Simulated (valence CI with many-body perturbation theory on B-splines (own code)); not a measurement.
## E1 transitions of Fl³¹⁺

Level of theory: configuration interaction combined with many-body perturbation theory (CI+MBPT): five valence electrons over a frozen Dirac-Fock core [Xe] 4f14 5d10, radial functions for each j: 7 s, 7 p, 7 d, 7 f, 4 g, 2 h, with the one-electron correlation potential Σ1 (screened to all orders), the two-electron term Σ2, the three-electron term Σ3, Breit, model QED; selected single and double excitations, second order for the rest, scaled by the run's own slope (own B-spline code, finite nucleus).

The last digits are not significant, and no measured levels were compared; by estimate large intervals hold to a few tenths of a per cent, small ones and those within an open d or f shell to about a per cent. Core correlation moves these levels by up to 29000 cm⁻¹, and in measured spectra 5 to 20 % of such shifts remained as error; rates that hang on mixing are uncertain with them. Among the levels kept, up to 380 cm⁻¹ of a level comes from second order outside the variational space, and about a tenth of that is noise between levels of different J, which matters for small intervals. The start configuration was taken from a lighter ion of the sequence.

Lines 101 to 150 of 188 in falling wavelength, among levels below 20.263 eV, chosen from the strongest by gf and those to the six lowest levels. Wavelengths and rates use the calculated energies. Electric multipoles are in the length gauge, E1 and E2 with the static RPA response of the core. Weak lines are less certain than strong ones. Lines between different terms over intervals too small for the method are left out, as are lines whose strength nearly cancels. Where a level lies close to another of its J and parity, the split of strength between their lines is uncertain. The highest levels of a list are the least certain.

Levels are named by their leading jj configuration (3d3/2^4 stands for four electrons in 3d with j = 3/2), which in mixed levels can hold well under half, so a name can repeat and another be missing. Letters in brackets count levels of one name in rising energy.

```
λ vac (Å)                          Upper                       Lower   A (s⁻¹)  S (a.u.) with core polarisation  S without
     1876             (5f5/2^4 6s) J=1/2       (5f5/2^4 5f7/2) J=1/2  3.71e+02                         2.42e-06   3.14e-06
     1873   (5f5/2^3 5f7/2 6s) J=7/2 [c]   (5f5/2^4 5f7/2) J=9/2 [b]  2.42e+02                         6.28e-06   9.75e-06
     1833             (5f5/2^4 6s) J=7/2             (5f5/2^5) J=5/2  7.73e+02                         1.88e-05   2.72e-05
     1808  (5f5/2^3 5f7/2 6s) J=15/2 [a]      (5f5/2^4 5f7/2) J=13/2  1.99e+03                         9.28e-05   1.35e-04
     1802       (5f5/2^3 5f7/2 6s) J=1/2       (5f5/2^4 5f7/2) J=1/2  1.90e+03                         1.10e-05   1.54e-05
     1784      (5f5/2^4 5f7/2) J=5/2 [b]          (5f5/2^4 6s) J=7/2  2.66e+01                         4.48e-07   5.81e-07
     1767   (5f5/2^3 5f7/2 6s) J=9/2 [b]  (5f5/2^4 5f7/2) J=11/2 [a]  1.26e+03                         3.42e-05   5.12e-05
     1754    (5f5/2^3 5f7/2^2) J=5/2 [a]          (5f5/2^4 6s) J=3/2  2.42e+03                         3.87e-05   5.70e-05
     1750    (5f5/2^3 5f7/2^2) J=3/2 [a]          (5f5/2^4 6s) J=5/2  2.12e+02                         2.24e-06   3.34e-06
     1725  (5f5/2^3 5f7/2 6s) J=11/2 [b]      (5f5/2^4 5f7/2) J=13/2  3.89e+03                         1.18e-04   1.76e-04
     1720  (5f5/2^3 5f7/2 6s) J=13/2 [a]      (5f5/2^4 5f7/2) J=15/2  8.67e+02                         3.05e-05   4.41e-05
     1655             (5f5/2^4 6s) J=1/2   (5f5/2^4 5f7/2) J=3/2 [a]  8.03e+00                         3.59e-08   7.75e-08
     1632  (5f5/2^3 5f7/2 6s) J=11/2 [b]  (5f5/2^4 5f7/2) J=11/2 [a]  1.32e+04                         3.40e-04   5.03e-04
     1623   (5f5/2^3 5f7/2 6s) J=3/2 [a]       (5f5/2^4 5f7/2) J=1/2  5.39e+03                         4.55e-05   6.47e-05
     1605    (5f5/2^3 5f7/2^2) J=3/2 [a]          (5f5/2^4 6s) J=3/2  2.86e+03                         2.34e-05   3.50e-05
     1597       (5f5/2^3 5f7/2 6s) J=1/2   (5f5/2^4 5f7/2) J=3/2 [a]  3.94e+02                         1.59e-06   2.10e-06
     1594   (5f5/2^3 5f7/2 6s) J=9/2 [b]   (5f5/2^4 5f7/2) J=9/2 [a]  3.89e+03                         7.78e-05   1.14e-04
     1570   (5f5/2^3 5f7/2 6s) J=7/2 [c]   (5f5/2^4 5f7/2) J=7/2 [b]  3.33e+02                         5.09e-06   7.55e-06
     1567   (5f5/2^3 5f7/2 6s) J=9/2 [a]   (5f5/2^4 5f7/2) J=7/2 [a]  1.64e+03                         3.12e-05   4.50e-05
     1554  (5f5/2^3 5f7/2 6s) J=15/2 [a]      (5f5/2^4 5f7/2) J=15/2  4.76e+03                         1.41e-04   2.07e-04
     1542   (5f5/2^3 5f7/2 6s) J=7/2 [b]   (5f5/2^4 5f7/2) J=9/2 [a]  8.97e+02                         1.30e-05   1.90e-05
     1529        (5f5/2^3 5f7/2^2) J=1/2          (5f5/2^4 6s) J=3/2  2.38e+03                         8.41e-06   1.30e-05
     1518  (5f5/2^3 5f7/2 6s) J=13/2 [b]      (5f5/2^4 5f7/2) J=13/2  8.52e+03                         2.06e-04   3.00e-04
     1512    (5f5/2^3 5f7/2^2) J=9/2 [a]          (5f5/2^4 6s) J=9/2  4.42e+02                         7.54e-06   1.12e-05
     1484  (5f5/2^3 5f7/2 6s) J=11/2 [b]   (5f5/2^4 5f7/2) J=9/2 [a]  7.49e+02                         1.45e-05   2.14e-05
     1474  (5f5/2^3 5f7/2 6s) J=15/2 [b]      (5f5/2^4 5f7/2) J=13/2  6.08e+03                         1.54e-04   2.23e-04
     1464   (5f5/2^3 5f7/2 6s) J=7/2 [a]   (5f5/2^4 5f7/2) J=5/2 [a]  1.74e+02                         2.16e-06   3.35e-06
     1454   (5f5/2^3 5f7/2 6s) J=3/2 [a]   (5f5/2^4 5f7/2) J=3/2 [a]  1.15e+02                         7.01e-07   8.69e-07
     1454   (5f5/2^3 5f7/2 6s) J=5/2 [c]   (5f5/2^4 5f7/2) J=7/2 [b]  2.61e+02                         2.37e-06   3.82e-06
     1449    (5f5/2^3 5f7/2^2) J=7/2 [b]          (5f5/2^4 6s) J=5/2  1.95e+03                         2.34e-05   3.35e-05
     1446  (5f5/2^3 5f7/2 6s) J=13/2 [b]  (5f5/2^4 5f7/2) J=11/2 [a]  2.00e+03                         4.19e-05   5.88e-05
     1443   (5f5/2^3 5f7/2 6s) J=5/2 [d]   (5f5/2^4 5f7/2) J=7/2 [b]  5.59e+03                         4.97e-05   7.28e-05
     1433    (5f5/2^3 5f7/2^2) J=5/2 [b]          (5f5/2^4 6s) J=5/2  5.58e+03                         4.87e-05   7.24e-05
     1399      (5f5/2^3 5f7/2 6s) J=17/2      (5f5/2^4 5f7/2) J=15/2  5.42e+02                         1.32e-05   1.86e-05
     1396    (5f5/2^3 5f7/2^2) J=7/2 [c]          (5f5/2^4 6s) J=5/2  1.39e+03                         1.49e-05   2.16e-05
     1393   (5f5/2^3 5f7/2 6s) J=5/2 [a]   (5f5/2^4 5f7/2) J=3/2 [a]  1.77e+03                         1.41e-05   1.96e-05
     1387   (5f5/2^3 5f7/2 6s) J=3/2 [a]   (5f5/2^4 5f7/2) J=5/2 [a]  3.00e+03                         1.58e-05   2.34e-05
     1358   (5f5/2^3 5f7/2 6s) J=7/2 [a]   (5f5/2^4 5f7/2) J=7/2 [a]  2.65e+03                         2.62e-05   3.96e-05
     1336       (5f5/2^3 5f7/2^2) J=11/2          (5f5/2^4 6s) J=9/2  2.77e-01                         3.91e-09   5.27e-09
     1334    (5f5/2^3 5f7/2^2) J=5/2 [b]          (5f5/2^4 6s) J=3/2  8.71e+03                         6.13e-05   9.05e-05
     1334  (5f5/2^3 5f7/2 6s) J=13/2 [b]      (5f5/2^4 5f7/2) J=15/2  1.35e+04                         2.21e-04   3.31e-04
     1331   (5f5/2^3 5f7/2 6s) J=5/2 [a]   (5f5/2^4 5f7/2) J=5/2 [a]  5.73e+02                         4.00e-06   5.57e-06
     1318   (5f5/2^3 5f7/2 6s) J=7/2 [c]   (5f5/2^4 5f7/2) J=9/2 [a]  1.03e+03                         9.30e-06   1.41e-05
     1311    (5f5/2^3 5f7/2^2) J=7/2 [a]          (5f5/2^4 6s) J=9/2  1.20e+03                         1.07e-05   1.63e-05
     1300  (5f5/2^3 5f7/2 6s) J=15/2 [b]      (5f5/2^4 5f7/2) J=15/2  2.28e+03                         3.96e-05   5.53e-05
     1245    (5f5/2^3 5f7/2^2) J=9/2 [a]          (5f5/2^4 6s) J=7/2  1.05e+03                         1.00e-05   1.49e-05
     1244             (5f5/2^4 6s) J=3/2             (5f5/2^5) J=5/2  5.66e+04                         2.15e-04   3.20e-04
     1242   (5f5/2^3 5f7/2 6s) J=5/2 [a]   (5f5/2^4 5f7/2) J=7/2 [a]  1.93e+04                         1.10e-04   1.61e-04
     1241   (5f5/2^3 5f7/2 6s) J=5/2 [b]   (5f5/2^4 5f7/2) J=3/2 [a]  7.45e+02                         4.22e-06   6.19e-06
     1227           (5f5/2^3 6s^2) J=9/2          (5f5/2^4 6s) J=9/2  5.76e+03                         5.25e-05   7.77e-05
```

Run time: the calculation behind this needed 26 min on one thread of Intel Xeon at 2.3 GHz. The host was shared, so the time is rough.
